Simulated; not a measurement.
Calculated with an electronic-structure code (gas phase, PBE0-D4/def2-TZVP geometries, no zero-point term in ΔE). CBS: MP2 limit from def2 TZ/QZ plus the TZ coupled-cluster correction, frozen cores. One conformer a species, not always the lowest.

Consider the substitution at a C–C bond: `CC(N)[SiH2]N` + `O[Si](F)(F)F` → `CO[Si](F)(F)F` + `NC[SiH2]N`.

```csv
species,CCSD(T)/CBS(def2) energy (Eh)
`CC(N)[SiH2]N`,-480.63490
`O[Si](F)(F)F`,-664.50577
`CO[Si](F)(F)F`,-703.74509
`NC[SiH2]N`,-441.37230
```

Work out ΔE.

ΔE = (-703.74509) + (-441.37230) − (-480.63490) − (-664.50577) = 0.02328 Eh = +61.1 kJ/mol.

Largest T1 diagnostic among the species: 0.011.

In def2-TZVPP, CCSD(T) changes the Hartree–Fock value by +18.9 kJ/mol (the triples alone add +2.2 kJ/mol) and MP2 changes it by +25.7 kJ/mol. The D4 term adds +3.5 kJ/mol with B3LYP and +1.9 kJ/mol with PBE0; it sums over pairs of atoms, weighted by their polarisabilities, and B3LYP, whose exchange is more repulsive, gets the larger term.

B3LYP here is the variant with VWN-RPA as its local correlation; programs differ in this.

Wall-clock times of runs on species here (6 to 15 atoms): PBE0-D4/def2-TZVPP single point (4 runs), 1.4 to 3.2 s each; CCSD(T)/def2-TZVPP single point (4 runs), 21 s to 12 min each. They ran on 2 to 4 threads of Arm Neoverse V2 or Intel Xeon Platinum 8488C (where recorded). Some hosts were shared, so the times are rough. The program was a development build.
